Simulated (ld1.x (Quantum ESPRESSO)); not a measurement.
## Pseudopotential generation for Zn (Z = 30): RRKJ, PBEsol, fully relativistic.

ld1.x (Quantum ESPRESSO) 7.5 input, shortened:

```
&input
   title='Zn', zed=30., rel=2, dft='PBESOL', iswitch=3,
   config='[Ar] 3d10 4s2 4p0', rel_dist='average'
 /
 &inputp
   pseudotype=2, tm=.false., lloc=2,
   nlcc=.true.
 /
3
4S  1  0   2.00   0.00  1.85  1.85  0.0
4P  2  1   0.00   0.00  2.50  2.50  0.0
3D  3  2  10.00   0.00  1.15  1.15  0.0
 &test
   configts(1)='3d10 4s2 4p0'
 /
```

Open shells are filled in proportion to 2j + 1 (rel_dist='average').

All-electron outer shells of the reference configuration (PBEsol, scalar-relativistic, ld1.x):

```
shell  level (eV)  outermost node (bohr)  outermost maximum (bohr)
   3s     -128.92                   0.28                      0.59
   3p      -83.26                   0.25                      0.59
   3d      -10.17                      –                      0.56
   4s       -6.00                   0.85                      2.09
   4p       -1.07                   0.92                      3.04
```

Task: Is a potential produced?

Result: No. ld1.x (Quantum ESPRESSO) 7.5 stopped with "compute_phi: phi has nodes before r_c": the RRKJ expansion in Bessel functions gave a pseudo-wave with a node inside its radius. Before that it printed "This function has    1 nodes for 0 < r <    1.866".

Timing: the run behind this lasted 0.12 s of wall time on one thread (processor not recorded).
